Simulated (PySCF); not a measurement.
Job file and geometry (Å, from GFN2-xTB) of an NMR shielding run on `[CH]1=C(OC)C[C@H](Br)[GeH2]1`, C5H9BrGeO, GIAO PBE0/pcSseg-1 NMR shielding, non-relativistic, gas phase in PySCF; density fitting, a coarse starting grid and PySCF grid level 2 are the driver's defaults:

```
$ OMP_NUM_THREADS=1 python probes_run.py task.json out

{"job": {"kind": "nmr", "xc": "PBE0", "basis": "pcSseg-1"}, "charge": 0, "multiplicity": 1}
C      2.599364    -0.056021    -1.025154
O      1.582231     0.807876    -0.576048
C      0.394124     0.261667    -0.245987
C      0.027953    -1.025669    -0.292783
Ge    -1.786348    -1.231756     0.328835
C     -1.715149     0.642929     1.004917
Br    -1.166966     0.485406     2.884798
C     -0.609036     1.300518     0.200000
H      3.464958     0.574278    -1.219002
H      2.302793    -0.569087    -1.945307
H      2.849895    -0.799134    -0.261964
H      0.684336    -1.811494    -0.619984
H     -2.831208    -1.432405    -0.745100
H     -2.043103    -2.227581     1.422636
H     -2.620520     1.244313     1.025298
H     -0.093670     2.091680     0.749580
H     -1.046654     1.756508    -0.694644
```

Question: Write the output of this run.

Answer: 
```
coarse grid: 68080 points
cycle   1  E = -4920.7974839166  dE = -7.882e-01  |g| = 1.186e+00  |ddm| = 3.979e+00
cycle   2  E = -4920.7506012674  dE =  4.688e-02  |g| = 1.115e+00  |ddm| = 1.234e+00
cycle   3  E = -4920.8918525482  dE = -1.413e-01  |g| = 2.353e-01  |ddm| = 8.648e-01
cycle   4  E = -4920.8996872112  dE = -7.835e-03  |g| = 8.079e-02  |ddm| = 1.874e-01
cycle   5  E = -4920.9006157500  dE = -9.285e-04  |g| = 2.075e-02  |ddm| = 6.676e-02
cycle   6  E = -4920.9006986804  dE = -8.293e-05  |g| = 5.961e-03  |ddm| = 2.119e-02
cycle   7  E = -4920.9007065956  dE = -7.915e-06  |g| = 1.517e-03  |ddm| = 5.928e-03
final grid: 141712 points
cycle   8  E = -4920.9007013725  dE =  7.759e-07  |g| = 2.350e-03  |ddm| = 4.214e-03
cycle   9  E = -4920.9006984457  dE =  2.927e-06  |g| = 4.148e-03  |ddm| = 5.779e-03
cycle  10  E = -4920.9007026815  dE = -4.236e-06  |g| = 3.469e-04  |ddm| = 3.800e-03
cycle  11  E = -4920.9007027010  dE = -1.951e-08  |g| = 5.653e-05  |ddm| = 2.699e-04
cycle  12  E = -4920.9007027015  dE = -4.920e-10  |g| = 8.636e-06  |ddm| = 4.085e-05
converged SCF energy = -4920.9007027015

GIAO shielding tensors (ppm)
atom      isotropic    diamagn.    paramagn.     s11        s22        s33       span
  0 C      129.838     244.708    -114.871    100.524    109.508    179.481     78.956
  1 O      193.147     397.340    -204.194     46.096    235.907    297.436    251.340
  2 C        7.335     253.086    -245.751    -98.819     42.465     78.359    177.179
  3 C      104.457     259.113    -154.656     25.791    108.848    178.732    152.941
  4 Ge    1387.632    2753.251   -1365.619   1258.900   1403.091   1500.905    242.005
  5 C      142.810     250.562    -107.752    118.478    145.099    164.854     46.376
  6 Br    2141.560    3123.381    -981.821   1409.576   2025.414   2989.690   1580.115
  7 C      136.754     246.413    -109.659    114.848    138.372    157.042     42.194
  8 H       27.561      27.447       0.114     23.255     25.709     33.721     10.466
  9 H       28.020      28.975      -0.955     24.583     25.466     34.010      9.427
 10 H       27.963      29.178      -1.215     24.547     25.829     33.513      8.966
 11 H       27.437      32.994      -5.557     23.523     28.132     30.656      7.132
 12 H       26.549      28.368      -1.818     20.234     20.417     38.997     18.763
 13 H       26.924      28.328      -1.404     19.651     23.083     38.039     18.387
 14 H       27.891      30.233      -2.342     21.513     26.481     35.677     14.164
 15 H       28.966      29.812      -0.846     23.934     29.034     33.930      9.996
 16 H       28.634      29.797      -1.163     24.195     26.505     35.202     11.007
```

Relativistic effects, spin–orbit coupling among them, are left out; they matter for Br, Ge and for the light atoms bonded to it.

Size and cost of the density-fitted run: 229 basis functions, 90 s wall time on 1 thread of an Arm Neoverse N1, shared host; peak memory 1.1 GiB.
